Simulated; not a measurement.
Values are calculated unless marked as measured or tabulated.
U3+, configuration [Rn] 6d1 7s1 7p1 (not the ground configuration).

Level of theory: Dirac Kohn-Sham, PBEsol, spin-unpolarised, spherical densities, point nucleus; open shells are shared between the two j in proportion to 2j + 1 (a radial shooting solver on a logarithmic mesh with Libxc functionals).

Energy parts (hartree):
| part | energy |
|---|---|
| total | -28073.4414 |
| kinetic | 34454.2195 |
| electron-nucleus | -72385.8638 |
| Hartree | 10328.1039 |
| exchange-correlation | -469.9010 |

Orbitals (lengths in bohr, moments of r in powers of bohr; r(max) is where P^2 peaks):
orbital	occ.	eigenvalue (hartree)	<r^2>	r(max)	<r>	small-component weight
1s1/2	2	-4257.105	0.0002614	0.008112	0.01364	1.28e-01
2s1/2	2	-796.3727	0.003854	0.04853	0.05650	3.01e-02
2p1/2	2	-767.8105	0.002657	0.03464	0.04577	3.02e-02
2p3/2	4	-627.1479	0.003823	0.04358	0.05600	2.55e-02
3s1/2	2	-202.2753	0.02494	0.1370	0.1471	1.03e-02
3p1/2	2	-189.3340	0.02241	0.1268	0.1383	1.03e-02
3p3/2	4	-156.9253	0.02854	0.1446	0.1567	8.89e-03
3d3/2	4	-136.5001	0.02142	0.1112	0.1351	8.78e-03
3d5/2	6	-129.9281	0.02305	0.1159	0.1405	8.44e-03
4s1/2	2	-52.76146	0.1157	0.3049	0.3199	3.74e-03
4p1/2	2	-46.94209	0.1155	0.3009	0.3183	3.64e-03
4p3/2	4	-38.48581	0.1431	0.3355	0.3549	3.11e-03
4d3/2	4	-29.23819	0.1425	0.3232	0.3517	2.90e-03
4d5/2	6	-27.68374	0.1513	0.3331	0.3626	2.77e-03
4f5/2	6	-15.53340	0.1451	0.2832	0.3519	2.43e-03
4f7/2	8	-15.12816	0.1495	0.2876	0.3573	2.38e-03
5s1/2	2	-12.99223	0.4959	0.6336	0.6661	1.21e-03
5p1/2	2	-10.72982	0.5385	0.6520	0.6926	1.11e-03
5p3/2	4	-8.70900	0.6649	0.7233	0.7700	9.36e-04
5d3/2	4	-5.38710	0.8331	0.7805	0.8574	7.51e-04
5d5/2	6	-5.08177	0.8850	0.8036	0.8838	7.13e-04
6s1/2	2	-3.12321	2.213	1.320	1.410	3.28e-04
6p1/2	2	-2.41431	2.656	1.424	1.543	2.76e-04
6p3/2	4	-2.01145	3.318	1.588	1.724	2.25e-04
6d3/2	0.4	-1.12855	5.499	1.959	2.210	1.39e-04
6d5/2	0.6	-1.08438	5.849	2.021	2.280	1.31e-04
7s1/2	1	-0.98999	9.992	2.832	3.005	8.33e-05
7p1/2	0.333333	-0.79234	12.71	3.189	3.387	6.68e-05
7p3/2	0.666667	-0.70770	15.22	3.516	3.708	5.76e-05

The highest occupied level is 7p3/2 at -19.258 eV. The density falls to 0.001 e/bohr^3 at r = 4.71 bohr.

Time and hardware: the run behind this took 0.22 s of wall time on one thread of Arm Neoverse V2. The host was shared with other jobs, which can slow a run.
